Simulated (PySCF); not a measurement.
PySCF input for C4H11NSi, SMILES C[SiH2]N=C(C)C, PBE/pcSseg-1. Geometry optimised at B3LYP-D3(BJ)/def2-SVP. The geometry has at least one imaginary mode, so it is a saddle point at that level. This is a generated structure with no PubChem entry under its InChIKey; it may be hypothetical. The values are those of a single conformer.

```python
import numpy as np
from pyscf import gto, scf, dft
from pyscf.prop.nmr import rks as nmr

mol = gto.M(
    atom='''
    C     2.84763148   -0.22530824   -0.53695797
    Si    1.17802454   -0.77915182    0.10864375
    N    -0.00130983    0.47155733   -0.23301012
    C    -1.24343285    0.49209967    0.04320985
    C    -1.97213745   -0.63283621    0.76388858
    C    -2.08809390    1.68218873   -0.34527273
    H     2.79961788   -0.04650079   -1.62296428
    H     3.62237779   -0.98470287   -0.34328464
    H     3.15401640    0.71548512   -0.05244624
    H     0.78087345   -2.06751766   -0.54881292
    H     1.26304580   -1.03237672    1.58466657
    H    -1.51935741   -0.79668008    1.75596300
    H    -3.04457119   -0.43306054    0.89971645
    H    -1.86022571   -1.57408721    0.20055653
    H    -2.91327419    1.36723666   -1.00776325
    H    -2.55743421    2.12817665    0.54905812
    H    -1.47204717    2.43438772   -0.85383762
    ''',
    basis='pcSseg-1',
    charge=0,
    spin=0,
    max_memory=1600,
    verbose=3,
)
mf = dft.RKS(mol, xc='pbe').density_fit(auxbasis='def2-universal-jkfit')
mf.grids.level = 3
mf.conv_tol = 1e-10
mf.max_cycle = 100
mf.kernel()
n = nmr.NMR(mf)
n.verbose = 2
n.max_cycle_cphf = 60
sigma = n.kernel()
print('atom   isotropic/ppm   span/ppm')
for i, s in enumerate(sigma):
    w = np.linalg.eigvalsh((s + s.T) / 2)
    print(f'{mol.atom_symbol(i):2s}{i + 1:3d} {w.mean():14.3f} {w[2] - w[0]:11.3f}')
```

Log of the run:

```
converged SCF energy = -502.828146414746
atom   isotropic/ppm   span/ppm
C   1        182.902      18.322
Si  2        382.235     126.908
N   3       -105.413     620.657
C   4         -8.534     213.611
C   5        154.210      41.395
C   6        142.413      64.753
H   7         30.541       9.835
H   8         31.174      10.870
H   9         30.544       9.831
H  10         26.269       7.722
H  11         26.271       7.729
H  12         29.347       7.166
H  13         29.136       7.280
H  14         29.366       7.186
H  15         28.816       5.771
H  16         28.815       5.762
H  17         29.365       7.254
```

Self-consistency was reached.

Cost: very roughly 70 core-seconds.
